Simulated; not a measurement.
A run on C₂H₁₀AlAs (`[CH3][AlH-]([CH3])[AsH3+]`) with other settings.

```yaml
crystal:
  periodic: [false, false, false]
  atoms:
    - {symbol: C, position_ang: [-1.053024, 1.177111, -1.277002]}
    - {symbol: Al, position_ang: [-0.377817, 0.614698, 0.487598]}
    - {symbol: C, position_ang: [1.499884, 0.968736, 0.972269]}
    - {symbol: As, position_ang: [-0.201412, -2.016910, 0.040279]}
    - {symbol: H, position_ang: [-0.341435, 0.980236, -2.084937]}
    - {symbol: H, position_ang: [-1.234830, 2.258300, -1.275302]}
    - {symbol: H, position_ang: [-2.002551, 0.701563, -1.540972]}
    - {symbol: H, position_ang: [-1.440125, 0.419496, 1.675424]}
    - {symbol: H, position_ang: [1.620319, 2.025674, 1.237540]}
    - {symbol: H, position_ang: [1.832144, 0.389469, 1.839087]}
    - {symbol: H, position_ang: [2.193697, 0.771164, 0.149041]}
    - {symbol: H, position_ang: [0.251222, -2.923533, 1.158655]}
    - {symbol: H, position_ang: [0.686557, -2.604842, -1.031401]}
    - {symbol: H, position_ang: [-1.445728, -2.790361, -0.321579]}
basis:
  gaussian: {orbitals: cc-pVTZ}
hamiltonian: {xc: {name: revPBE0}}
scf: {lower_state_search: full}
scf: {max_iter: 3}
```

```sh
$ dft run in.yaml --threads 4 --pin off --events-out ev --progress --plain --max-ram 11315MiB
```

Shortened log:

```
Error: YAML parse error: error: line 22 column 1: duplicate mapping key: scf, set DuplicateKeyPolicy in Options if acceptable
  --> <input>:22:1
   |
20 | hamiltonian: {xc: {name: revPBE0}}
21 | scf: {lower_state_search: full}
22 | scf: {max_iter: 3}
   | ^ duplicate mapping key: scf, set DuplicateKeyPolicy in Options if acceptable
```
